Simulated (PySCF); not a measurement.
# Dipole response of Hs⁹⁰⁺ (hassium, charge +90)

[Ar], closed-shell 1S. All numbers are calculated (PySCF 2.14, the spin-free X2C one-electron Hamiltonian (Gaussian nucleus), in an uncontracted even-tempered set (16 s from 37 bohr⁻², ratio 2.5; 13 p from 48 bohr⁻², ratio 2.5; 4 d from 190 bohr⁻², ratio 2.7; 4 f from 280 bohr⁻², ratio 2.7)). Coupled (time-dependent) response in atomic units; α is the mean over directions.

```
method  mean α (bohr³)  C₆ (like pair)      S(−4)
   UHF       0.0002117       3.723e-06  2.587e-08
  PBE0       0.0002120       3.731e-06  2.594e-08
```

S(−4) is the Cauchy moment in α(ω) = α(0) + S(−4) ω² + …

α(iu) at PBE0:

```json
{"u (hartree)": "0", "α(iu) (bohr³)": "0.0002120"}
{"u (hartree)": "10.0", "α(iu) (bohr³)": "0.0002095"}
{"u (hartree)": "20.0", "α(iu) (bohr³)": "0.0002022"}
{"u (hartree)": "40.0", "α(iu) (bohr³)": "0.0001783"}
{"u (hartree)": "60.0", "α(iu) (bohr³)": "0.0001505"}
{"u (hartree)": "80.0", "α(iu) (bohr³)": "0.0001254"}
{"u (hartree)": "100", "α(iu) (bohr³)": "0.0001051"}
{"u (hartree)": "150", "α(iu) (bohr³)": "7.220e-05"}
{"u (hartree)": "200", "α(iu) (bohr³)": "5.430e-05"}
{"u (hartree)": "300", "α(iu) (bohr³)": "3.653e-05"}
{"u (hartree)": "500", "α(iu) (bohr³)": "2.250e-05"}
```

A single London oscillator, α(iu) = α/(1 + u²/ω²), gives C₆ = (3/4) ω α². Matching the computed C₆ needs ω = 4 × 3.731e-06 / (3 × 0.0002120²) = 111 hartree.

For an ion, C₆ is the dispersion term alone; charge-induced terms of lower order in 1/R come first.

Spin-orbit coupling, which splits the p, d and f shells strongly at this Z, is absent.
